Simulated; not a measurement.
`BC(=O)O` + NH₃ → `BC(N)=O` + H₂O at 600 K and 1 bar (substitution at a C–O bond).

Program: an electronic-structure code. Geometries: PBE0-D4/def2-TZVP. ΔE: electronic, gas phase. CCSD(T)/CBS adds triple-zeta CCSD(T) − MP2 to the extrapolated MP2 energy (def2 sets, frozen cores). This one scheme is used for every species. One conformer a species, not always the lowest. Close contacts that the SMILES don't draw, and that count in the energies: O···B 1.68 Å in `BC(N)=O`.

```
  species  CCSD(T)/CBS energy (Eh)  H − E (kJ/mol)  S (J/(mol·K))
`BC(=O)O`               -214.97533           158.2          346.0
      NH₃                -56.50880           112.4          219.5
`BC(N)=O`               -195.11077           195.3          343.3
      H₂O                -76.37941            76.8          212.8
```

H − E and S are ideal-gas, rigid-rotor, harmonic terms from PBE0-D4/def2-TZVP, for one conformer and one mirror image of each species. 1 Eh = 2625.50 kJ/mol, R = 8.31446 J/(mol·K).

Task: By hand: ΔE, ΔH, ΔS and ΔG.

Result: ΔE = (-195.11077) + (-76.37941) − (-214.97533) − (-56.50880) = -0.00605 Eh = -15.9 kJ/mol. Δ(H − E) = 195.3 + 76.8 − 158.2 − 112.4 = 1.5, so ΔH = -14.4 kJ/mol. ΔS = 343.3 + 212.8 − 346.0 − 219.5 = -9.4 J/(mol·K). ΔG = -14.4 − 600 × (-9.4)/1000 = -8.8 kJ/mol.

Task: By hand: the equilibrium constant, and the temperature at which ΔG would vanish if ΔH and ΔS stayed fixed.

Result: log₁₀ K = −ΔG/(RT ln 10) = 0.8. ΔG = 0 at ΔH/ΔS = 1532 K, though so small a ΔS makes that figure unsure.

TΔS isn't small against ΔH here. A doubt of 5 kJ/mol in ΔE shifts log₁₀ K by 0.4 here. Other conformers and mirror images would add mixing entropy, several J/(mol·K) or more a flexible species. These are equilibria of isolated gas molecules and say nothing of rates. Largest T1 diagnostic: 0.019 (customary marks: 0.02 for closed shells, 0.045 for open ones).

Wall-clock times of runs on species here (3 to 8 atoms): PBE0-D4/def2-TZVP relaxation (4 runs), 0.8 to 20 s each; PBE0-D4/def2-TZVP vibrational analysis (4 runs), 0.8 to 59 s each. They ran on 2 threads of various AMD EPYC and Arm Neoverse processors (where recorded). Some hosts were shared, and the program was a development build.
